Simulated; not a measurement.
Someone meant to run B3LYP/def2-SV(P) on F4Ta, doublet, at a GFN2-xTB geometry (such geometries of metal compounds can be far from the true shape) (the multiplicity is a formal guess) (core potentials on Ta).

The program was given this input:
Input:
```yaml
crystal:
  periodic: [false, false, false]
  atoms:
    - {symbol: Ta, position_ang: [0.00000000, 0.00000000, -0.00000000]}
    - {symbol: F, position_ang: [0.51886739, 1.16694161, -1.28956491]}
    - {symbol: F, position_ang: [0.10389302, -1.25026783, 1.31148402]}
    - {symbol: F, position_ang: [-0.44161278, -1.25382413, -1.23566053]}
    - {symbol: F, position_ang: [-0.18114763, 1.33715035, 1.21374142]}
basis:
  gaussian:
    orbitals: def2-SV_P_.json
hamiltonian:
  xc: b3lypx
magnetization: {spin_polarized: true, initial_magnetization: 1}
```
The basis file holds def2-SV(P) in the JSON format of the Basis Set Exchange.

It wrote (shortened):

```
Error: YAML parse error: error: line 13 column 7: hamiltonian.xc: unknown variant `b3lypx`, expected one of `lda`, `lda-pw`, `pw92`, `pbe`, `pbesol`, `rpbe`, `revpbe`, `blyp`, `pbe0`, `revpbe0`, `b3lyp`, `b3lyp5`, `hse06`, `wpbeh`, `hiss`, `lc_wpbe`, `cam_b3lyp`, `hf`, `r2scan`, `r2scanh`, `r2scan0`, `r2scan50`
  --> <input>:13:7
   |
11 |     orbitals: def2-SV_P_.json
12 | hamiltonian:
13 |   xc: b3lypx
   |       ^ hamiltonian.xc: unknown variant `b3lypx`, expected one of `lda`, `lda-pw`, `pw92`, `pbe`, `pbesol`, `rpbe`, `revpbe`, `blyp`, `pbe0`, `revpbe0`, `b3lyp`, `b3lyp5`, `hse06`, `wpbeh`, `hiss`, `lc_wpbe`, `cam_b3lyp`, `hf`, `r2scan`, `r2scanh`, `r2scan0`, `r2scan50`
14 | magnetization: {spin_polarized: true, initial_magnetization: 1}
   |
```

**Question.** Diagnose this run.

**Answer.** The functional is misspelt as b3lypx. The program stops before any SCF cycle: `Error: YAML parse error: error: line 13 column 7: hamiltonian.xc: unknown variant 'b3lypx', expected one of 'lda', 'lda-pw', 'pw92', 'pbe', 'pbesol', 'rpbe', 'revpbe', 'blyp', 'pbe0', 'revpbe0', 'b3lyp', 'b3lyp5', 'hse06', 'wpbeh', 'hiss', 'lc_wpbe', 'cam_b3ly`. Mend: type b3lyp.
Input:
```diff
 hamiltonian:
-  xc: b3lypx
+  xc: b3lyp
 magnetization: {spin_polarized: true, initial_magnetization: 1}
```
The mended run converges to -456.28708 Eh.
